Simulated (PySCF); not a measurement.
## Computed structure and properties of Ce(amd)3

System: Ce(amd)3 (singlet in the valence; each metal's 4f electrons, 1 of them, lie in its core potential, out of spins and levels); start: template (D3h). Method: PySCF 2.14.0, RKS r2SCAN, Ce lcecp-1-SVP with ECP47, N def2-SVP, C def2-SVP, H def2-SVP; non-relativistic Hamiltonian with scalar-relativistic core potentials where named; density fitting; no spin-orbit coupling.

Input of the relaxation:

```python
mol = gto.M(atom='''
Ce    -0.00000    -0.00000     0.00000
N      2.34752     0.00001     1.13500
N      2.34752     0.00001    -1.13500
C      3.02752     0.00001    -0.00000
H      4.12751     0.00001    -0.00000
H      2.84751     0.00001     2.02000
H      2.84751     0.00001    -2.02000
N     -1.17377     2.03301     1.13500
N     -1.17377     2.03301    -1.13500
C     -1.51377     2.62191     0.00000
H     -2.06376     3.57452     0.00000
H     -1.42376     2.46601     2.02000
H     -1.42376     2.46601    -2.02000
N     -1.17375    -2.03302     1.13500
N     -1.17375    -2.03302    -1.13500
C     -1.51375    -2.62192    -0.00000
H     -2.06374    -3.57453    -0.00000
H     -1.42375    -2.46602     2.02000
H     -1.42375    -2.46602    -2.02000''',
    basis={'Ce': 'lcecp-1-SVP', 'N': 'def2-SVP', 'C': 'def2-SVP', 'H': 'def2-SVP'},
    ecp={'Ce': 'lcecp-1-SVP'},
    charge=0, spin=0)
mf = dft.RKS(mol, xc='R2SCAN')
mf.grids.atom_grid = (50, 194)  # f atoms: unpruned, at least (60, 302)
mf = mf.density_fit()  # fitting sets: Ce AutoAux, N def2-universal-JKFIT, C def2-universal-JKFIT, H def2-universal-JKFIT
mf.conv_tol = 1e-08; mf.max_cycle = 55
mf.kernel(dm0)  # dm0: converged density of the start geometry
# quasi-Newton relaxation in Cartesian coordinates to a largest gradient under 0.00045 Eh/bohr, steps kept in the point group
```

Run from Python with OMP_NUM_THREADS=4; the lines above give its settings. Where DIIS fails, smearing, a level shift and second-order steps follow.
It took 120 s on 4 threads of Arm Neoverse V1 (shared host), from the converged density of the start.

Course of the relaxation:

| step | energy above end (eV) | largest force component within the symmetry (eV/Å) |
| --- | --- | --- |
| 0 | 0.2965 | 0.918 |
| 1 | 0.1418 | 0.477 |
| 2 | 0.0326 | 0.238 |
| 3 | 0.0083 | 0.123 |
| 4 | 0.0009 | 0.030 |
| 5 | 0.0003 | 0.014 |
| 6 | 0.0000 | 0.006 |
| 7 | 0.0000 | 0.003 |

Relaxed geometry (D3h):

```xyz
19

Ce    0.0000    0.0000    0.0000
N     2.2550    0.0000    1.1416
N     2.2550    0.0000   -1.1416
C     2.9297    0.0000    0.0000
H     4.0421    0.0000    0.0000
H     2.8428    0.0000    1.9689
H     2.8428    0.0000   -1.9689
N    -1.1275    1.9528    1.1416
N    -1.1275    1.9528   -1.1416
C    -1.4649    2.5372    0.0000
H    -2.0210    3.5005    0.0000
H    -1.4214    2.4619    1.9689
H    -1.4214    2.4619   -1.9689
N    -1.1275   -1.9528    1.1416
N    -1.1275   -1.9528   -1.1416
C    -1.4648   -2.5372    0.0000
H    -2.0210   -3.5005    0.0000
H    -1.4214   -2.4620    1.9689
H    -1.4214   -2.4620   -1.9689
```

```csv
contact,Å
Ce1–N2 (amd),2.527
Ce1–N8 (amd),2.527
Ce1–N14 (amd),2.527
```

On the finer grid (75, 302):

The HOMO is -4.89 eV. The LUMO is -0.38 eV and the dipole about the centre of mass is 0.00 D. The set of Mulliken populations of Ce1 outside the core potential is s 2.28, p 6.32, d 1.19, f 0.06. The D3(BJ) dispersion energy (not in the energies) is -0.146 eV.

```tsv
atom	Mulliken (e)	Löwdin (e)	spin (e)
Ce1	1.15	0.69	0.00
N2	-0.43	-0.24	0.00
N3	-0.43	-0.24	0.00
C4	0.18	0.09	0.00
H5	0.02	0.01	0.00
H6	0.14	0.07	0.00
H7	0.14	0.07	0.00
N8	-0.43	-0.24	0.00
N9	-0.43	-0.24	0.00
C10	0.18	0.09	0.00
H11	0.02	0.01	0.00
H12	0.14	0.07	0.00
H13	0.14	0.07	0.00
N14	-0.43	-0.24	0.00
N15	-0.43	-0.24	0.00
C16	0.18	0.09	0.00
H17	0.02	0.01	0.00
H18	0.14	0.07	0.00
H19	0.14	0.07	0.00
```

The 4f levels lie in the core potential and are missing. Their spin isn't counted.

No frequency check is given here. The steps kept the symmetry D3h of the start, so a lower state may lie off it.

Taking off one amd (charge -1, singlet; the rest: singlet) in vacuum, both parts rigid, costs 8.90 eV; the small basis without counterpoise inflates it. Most of it is the attraction of opposite charges; other ways to part are cheaper, and one spin state was tried for the rest.

Rigid scan of amd along the line from its metal, all other atoms held (where the atom bridges, its other bond changes as well):

```tsv
distance to the donors' midpoint (Å)	energy (eV)
1.95	0.622
2.05	0.243
2.15	0.051
2.25	0.000
2.35	0.055
2.45	0.184
2.65	0.583
2.95	1.330
3.35	2.322
3.85	3.362
```

One start shape was tried, so this needn't be the lowest isomer.

An lcecp potential fixes the number of 4f electrons, so in runs with it no electron can move into or out of that shell.
